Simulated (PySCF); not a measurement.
Compounds:
1. `Cc1cnn([SiH3])c1`, C4H8N2Si
2. 1,2,3,4-tetrahydronaphthalene, C10H12
3. `Cc1ccn([SiH3])n1`, C4H8N2Si
4. `C=C(C#N)[C@@H]1[SiH2][C@@H]1C`, C6H9NSi
5. `[SiH3]CC1=CC=C[SiH2]1`, C5H10Si2
6. SMILES C[SiH2]/N=C(/C)C#N, C4H8N2Si

No solvent, no relativistic terms, one conformer, rapidly exchanging positions averaged. GFN2-xTB structure; σ from GIAO-PBE0/pcSseg-1; PySCF 2.14.0 with density-fitted response routines.

δ = σ(ref) − σ, references computed at the same level: TMS for 1H and 13C. Shifts are as computed. Against solution values, carbons near 30 ppm lie about +3 ppm off and those near 130 ppm about +5 ppm. Of 1211 compounds with measured shifts, 218 miss one by over three times the rms of a fit or turn the order of signals round; such compounds aren't used in these exercises.

Q: Which show a 1H signal below 0.7 ppm from a carbon-bound hydrogen?

A: 6 (0.38: hydrogen on a methyl carbon bonded to Si).

Q: Which show a 1H signal between 4.5 and 6.5 ppm from a carbon-bound hydrogen?

A: 3 (6.25: hydrogen on an aromatic CH); 4 (6.17, 6.14: hydrogen on a terminal =CH2 carbon); 5 (5.92: hydrogen on an alkene CH).

Q: Which show a 1H signal between 6.5 and 9 ppm from a carbon-bound hydrogen?

A: 1 (7.77, 7.34: hydrogen on an aromatic CH next to a ring nitrogen); 2 (7.40, 7.37: hydrogen on an aromatic CH); 3 (7.44: hydrogen on an aromatic CH next to a ring nitrogen); 5 (7.22, 6.86: hydrogen on an alkene CH).

Q: Which give exactly 6 13C signals?

A: 4 (δ 136.7, 132.3, 125.5, 25.2, 15.9, 14.3).

Timing: 6 timed runs behind this (PBE0/pcSseg-1 NMR shielding; inputs of 15 to 22 atoms) took 13 to 50 s of wall time each (median 31 s), on one thread of Intel Xeon 6975P-C (where recorded). Some hosts were shared with other jobs, which can slow a run.
